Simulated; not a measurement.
Input:

Input:
```yaml
crystal:
  periodic: [false, false, false]
  atoms:
    - {symbol: Ge, position_ang: [0.01486516, 0.01335931, 1.33008905]}
    - {symbol: I, position_ang: [1.08853820, -1.84321149, -0.39527948]}
    - {symbol: I, position_ang: [-1.09751339, 1.83514549, -0.40779315]}
basis:
  gaussian:
    orbitals: def2-TZVPD
hamiltonian:
  xc: {name: wB97X}
total_charge: -1
magnetization: {spin_polarized: true, initial_magnetization: 1}
```

Question: What final total energy does it print?

Answer: -2672.70483 Eh (wB97X/def2-TZVPD). The basis has 172 functions.
